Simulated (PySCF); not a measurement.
Isomers of C5H8. All species are isolated molecules in the gas phase. One relaxed conformer stands for each flexible species; it need not be the lowest. Strings in code marks are SMILES.

The LUMO from two functionals at the same geometries (B3LYP-D3(BJ)/def2-TZVP), both in PySCF: PBE-D3(BJ)/def2-TZVP and B3LYP-D3(BJ)/def2-TZVP. B3LYP has the VWN-RPA correlation part, as in Gaussian. 

```json
[
 {"species": "`CC1(C)C=C1`", "PBE-D3(BJ)/def2-TZVP (eV)": "-0.92"},
 {"species": "`C=C1C[C@@H]1C`", "PBE-D3(BJ)/def2-TZVP (eV)": "-0.84"},
 {"species": "`C(/C=C/C)=C` (C–C–C–C torsion 180°)", "PBE-D3(BJ)/def2-TZVP (eV)": "-1.55"},
 {"species": "`C(=C/C)/C=C` (C–C–C–C torsion 180°)", "PBE-D3(BJ)/def2-TZVP (eV)": "-1.61"},
 {"species": "`C1C(CC)C=1` (C–C–C–C torsion 147°)", "PBE-D3(BJ)/def2-TZVP (eV)": "-0.97"},
 {"species": "`C(=C)CC=C` (C–C–C–C torsion 117°, C–C–C–C torsion 117°)", "PBE-D3(BJ)/def2-TZVP (eV)": "-1.17"}
]
```

Task: What does B3LYP-D3(BJ)/def2-TZVP give for each?

Result: 
- `CC1(C)C=C1`: -0.10
- `C=C1C[C@@H]1C`: -0.07
- `C(/C=C/C)=C` (C–C–C–C torsion 180°): -0.81
- `C(=C/C)/C=C` (C–C–C–C torsion 180°): -0.88
- `C1C(CC)C=1` (C–C–C–C torsion 147°): -0.15
- `C(=C)CC=C` (C–C–C–C torsion 117°, C–C–C–C torsion 117°): -0.39
Over these rows, drawn at random from the members with no instability flagged (it was tested for open shells, ions and some series alone), PBE minus B3LYP-D3(BJ): mean -0.78 eV, from -0.82 eV to -0.73 eV.
